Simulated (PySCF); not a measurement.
**What settings do to a single point of [La(P5)]2+**

The sound run of [La(P5)]2+ (singlet) uses PySCF 2.14.0, RKS PBE0, La lcecp-1-SVP with ECP46, P def2-SVP; non-relativistic Hamiltonian with scalar-relativistic core potentials where named; density fitting; no spin-orbit coupling, grid (50, 194), threshold 1e-8 Eh and 55 cycles, at the relaxed geometry:

```xyz
6

La    0.0000    0.0000   -1.3331
P     1.8227    0.0000    1.1484
P     0.5632    1.7335    1.1484
P    -1.4746    1.0714    1.1484
P    -1.4746   -1.0714    1.1484
P     0.5633   -1.7335    1.1484
```

There La1 has a Mulliken charge of 1.45 e and the dipole about the centre of mass is 6.54 D. Each run below changes one thing and starts from free metal ions and neutral atoms unless it says otherwise; with 55 cycles, smearing, a level shift and second-order steps follow where DIIS fails, and their cycles count. Energy shifts count from the sound run. On f atoms grids over 110 angular points are at least (60, 302).

```csv
change,outcome,cycles,energy shift (eV),largest force component (eV/Å),charge on La1 (e),dipole about the centre of mass (D)
start from a density of up to 30 smeared cycles (not counted),converged,8,0.0000,0.01,1.45,6.54
threshold 0.001,converged,6,0.0019,0.02,1.47,6.79
```

One further run converged with energy shift (eV) 10.87, largest force component (eV/Å) 3.03, charge on La1 (e) 1.06, dipole about the centre of mass (D) 0.77. Which change was it?
A. charge changed by +4, spin kept, limit 68 cycles
B. spin (2S) set to 8, limit 83 cycles
C. all coordinates × 1.05

B.

And the other changes listed?


```json
{"change": "charge changed by +4, spin kept, limit 68 cycles", "outcome": "converged", "cycles": "12", "energy shift (eV)": "–", "largest force component (eV/Å)": "8.22", "charge on La1 (e)": "2.19", "dipole about the centre of mass (D)": "8.57"}
{"change": "all coordinates × 1.05", "outcome": "converged", "cycles": "11", "energy shift (eV)": "0.52", "largest force component (eV/Å)": "1.75", "charge on La1 (e)": "1.47", "dipole about the centre of mass (D)": "7.12"}
```

Unsound on purpose, so not properties of the compound: charge changed by +4, spin kept, limit 68 cycles; spin (2S) set to 8, limit 83 cycles.

Forces carry noise of the integration grid, about 0.01 to 0.03 eV/Å.

Cost: 7 timed runs behind this (inputs of 6 atoms) needed 5.9 to 39 s of wall time each (median 7.9 s), on 2 threads of Intel Xeon 6975P-C (Granite Rapids). The hosts were shared, so the times are rough.
